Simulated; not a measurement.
The gradient vanishes at this geometry of [YH4]− (point group D4h).

```xyz
5

Y      0.0000     0.0000     0.0000
H      2.1139     0.0000     0.0000
H      0.0000     2.1139     0.0000
H     -2.1139     0.0000     0.0000
H      0.0000    -2.1139     0.0000
```
Charge -1, spin multiplicity 1.

Problem. Is this stationary point a minimum or a saddle point for PBE-D3(BJ)/def2-TZVPD with def2 ECPs, restricted as run? Give the evidence from the Hessian.

Solution. Saddle of order 2, 626i, 208i cm⁻¹. Vibrational wavenumbers (cm⁻¹): 626i, 208i, 207, 207, 633, 1097 (the lowest ones). The lowest imaginary mode moves mainly H2, H3, H4, H5. Stepping along it and relaxing lowers the energy by 32.8 kcal/mol: the bonds are kept, in a shape that is tetrahedral (that point against this one: H–Y 2.07 against 2.11 Å; sorted bond angles differing by up to 71°), and the point group is then Td (minimum). The finite-difference Hessian keeps the D3 coordination weights fixed.
